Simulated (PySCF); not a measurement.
# Computed vibrations of Dy(CH3)3

Dy(CH3)3 (singlet in the valence; each metal's 4f electrons, 9 of them, lie in its core potential, out of spins and levels). PySCF 2.14.0, RKS PBE, Dy lcecp-1-SVP with ECP55, C def2-SVP, H def2-SVP; non-relativistic Hamiltonian with scalar-relativistic core potentials where named; density fitting; no spin-orbit coupling. Central differences of gradients.

```xyz
13

Dy    0.0000    0.0000    0.0000
C     2.3940   -0.0182    0.0000
H     2.8232    0.5162   -0.8835
H     2.8232    0.5162    0.8835
H     2.8620   -1.0311    0.0000
C    -1.1813    2.0824    0.0000
H    -1.8587    2.1869   -0.8835
H    -1.8587    2.1869    0.8835
H    -0.5381    2.9941    0.0000
C    -1.2127   -2.0642    0.0000
H    -0.9645   -2.7031   -0.8835
H    -0.9645   -2.7031    0.8835
H    -2.3240   -1.9630    0.0000
```

Run from Python with OMP_NUM_THREADS=2. Where DIIS fails, smearing, a level shift and second-order steps follow.
It took 120 s on 2 threads of Arm Neoverse V1, with other jobs on the host.

Task: What are the harmonic wavenumbers and infrared intensities?

Result: Modes are labelled in C3h; negative numbers are unstable modes, those under 60 cm⁻¹ near the noise; a finer grid moves soft modes by up to 10 cm⁻¹.
```tsv
cm⁻¹	km/mol	symmetry
-87	–	a''
-19	–	e''
-19	–	e''
-9	–	a''
97	0.2	e'
97	0.2	e'
327	0.0	e''
327	0.0	e''
329	0.0	a'
330	140.1	a''
379	46.4	e'
379	46.4	e'
415	0.0	a'
483	76.1	e'
483	76.1	e'
1104	10.0	e'
1104	10.0	e'
1108	0.0	a'
1358	3.0	e'
1358	3.0	e'
1359	0.0	a'
1360	0.8	a''
1363	0.0	e''
1363	0.0	e''
2900	13.1	e'
2900	13.1	e'
2903	0.0	a'
2978	0.0	e''
2978	0.0	e''
2979	73.3	a''
2999	0.0	a'
3000	28.7	e'
3000	28.7	e'
```

Task: Is this a minimum?

Result: No: 1 unstable (and 3 more above −25 cm⁻¹, within the noise); the lowest moves the atoms so:
```
Dy   0.00  0.00 -0.06
C    0.00  0.00  0.21
H    0.03 -0.19  0.10
H   -0.03  0.19  0.10
H    0.00  0.00  0.44
C    0.00  0.00  0.21
H    0.15  0.12  0.10
H   -0.15 -0.12  0.10
H    0.00  0.00  0.44
C    0.00  0.00  0.21
H   -0.18  0.07  0.10
H    0.18 -0.07  0.10
H    0.00  0.00  0.44
```

An lcecp potential fixes the number of 4f electrons, so in runs with it no electron can move into or out of that shell.
